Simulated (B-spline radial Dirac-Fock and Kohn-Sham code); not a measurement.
## Magnetic form factor of the 5d shell of Ac¹³⁺

System: actinium as Ac¹³⁺, [Xe] 4f14 5d8.

Method: Dirac-Fock densities. Computed with an atomic code on a B-spline grid. ⟨j_K⟩ is the integral of the 5d radial density with the spherical Bessel function j_K(4πsr), s = sin θ/λ.

| s (Å⁻¹) | ⟨j0⟩ | ⟨j2⟩ | ⟨j4⟩ |
| --- | --- | --- | --- |
| 0 | 1.0000 | 0.0000 | 0.0000 |
| 0.09 | 0.9466 | 0.0211 | 0.0002 |
| 0.1 | 0.9344 | 0.0259 | 0.0002 |
| 0.12 | 0.9068 | 0.0366 | 0.0005 |
| 0.14 | 0.8750 | 0.0488 | 0.0009 |
| 0.16 | 0.8395 | 0.0621 | 0.0015 |
| 0.19 | 0.7804 | 0.0839 | 0.0029 |
| 0.22 | 0.7156 | 0.1069 | 0.0049 |
| 0.25 | 0.6469 | 0.1302 | 0.0078 |
| 0.29 | 0.5522 | 0.1603 | 0.0132 |
| 0.34 | 0.4344 | 0.1936 | 0.0223 |
| 0.39 | 0.3234 | 0.2194 | 0.0342 |
| 0.45 | 0.2063 | 0.2379 | 0.0512 |
| 0.53 | 0.0860 | 0.2400 | 0.0762 |
| 0.61 | 0.0090 | 0.2193 | 0.1001 |
| 0.71 | -0.0340 | 0.1723 | 0.1222 |
| 0.82 | -0.0348 | 0.1114 | 0.1318 |
| 0.96 | -0.0050 | 0.0451 | 0.1212 |
| 1.11 | 0.0274 | 0.0031 | 0.0914 |
| 1.29 | 0.0443 | -0.0109 | 0.0501 |
| 1.5 | 0.0376 | -0.0009 | 0.0145 |

Radial moments of the shell: ⟨r²⟩ = 0.9157, ⟨r⁴⟩ = 1.208, ⟨r⁶⟩ = 2.143 in powers of bohr.
